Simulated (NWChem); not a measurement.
```csv
,SMILES,formula,geometry optimised at
A,[CH3][Ga]([OH])[F],CH4FGaO,PBE0/def2-SVP
B,[SH][SnH]([SH])[SH],SnH4S3,PBE0/def2-SVP
C,CB(O)F,CH4BFO,PBE0/def2-SVP
D,[CH3][Al]([OH])[F],CH4AlFO,PBE0/def2-SVP
```

Task: Rank by lowest singlet excitation energy, lowest first, as NWChem gives it at CAM-B3LYP/def2-SVPD, TDA; def2 core potentials past Kr. Flexible species stand in one conformer each, which need not be the lowest.

Result: B (4.76 eV), A (7.13 eV), D (7.55 eV), C (9.03 eV)
